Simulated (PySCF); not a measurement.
**How methods differ on the excitation energy of Rn⁺**

Rn⁺ [Xe] 4f14 5d10 6s2 6p5 (2P) → Rn⁺ [Xe] 4f14 5d10 6s2 6p4 7s1, s spin flipped, as a difference of total energies. Computed with PySCF 2.14 in aug-cc-pVQZ-DK3 (10s9p7d4f2g, 118 functions), with scalar relativity by spin-free X2C-1e. The calculations carry no spin-orbit coupling.

```csv
method,excitation energy (eV)
UHF,10.242
PBEsol,10.530
M06,10.133
```

Spin-orbit coupling is strong in these open shells (close to jj coupling). The scalar numbers leave it out and a first-order estimate fails, so it can dominate the gap to the real levels.

The upper determinant mixes two multiplicities, so it lies between the two terms.

The promoted electron is Rydberg-like, and one or two diffuse shells describe it only roughly, which tends to raise the upper state.
